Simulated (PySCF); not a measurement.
The PySCF input:
```python
from pyscf import gto, scf, mp

mol = gto.Mole()
mol.atom = '''
    C     0.292050   -1.333735    0.376111
    C     1.385967   -0.464870    0.081585
    C     1.169476    0.837890   -0.271901
    C    -0.156972    1.353452   -0.386171
    C    -1.293358    0.418632   -0.411646
    C    -1.046980   -0.760253    0.585942
    H     0.426433   -2.401515    0.338266
    H     2.388965   -0.863115    0.117107
    H     2.001637    1.504016   -0.444096
    H    -0.327706    2.415926   -0.345619
    H    -1.397169   -0.041959   -1.402490
    H    -2.233030    0.923845   -0.178853
    H    -1.827635   -1.516585    0.481270
    H    -1.132584   -0.327311    1.590893
'''
mol.basis = 'sto-3g'
mol.charge = 0
mol.spin = 2
mol.verbose = 4
mol.build()

mf = scf.UHF(mol)
mf.kernel()

pt = mp.MP2(mf)
pt.kernel()
print('E(MP2) = %.10f' % pt.e_tot)
```

Task: What does this run give for the MP2 correlation energy, SCF-reference Mulliken (on the basis functions themselves) charges in atom order, SCF-reference <S^2>?

Result: 
The MP2 correlation energy is -0.2928 Eh and the SCF-reference Mulliken (on the basis functions themselves) charges in atom order is C1 -0.04, C2 -0.07, C3 -0.07, C4 -0.04, C5 -0.11, C6 -0.11, H7 0.05, H8 0.06, H9 0.06, H10 0.05, H11 0.06, H12 0.06, H13 0.06, H14 0.06. The SCF-reference <S^2> comes out as 2.023.

These values belong to the state on which the SCF converged, which isn't shown to be the lowest.
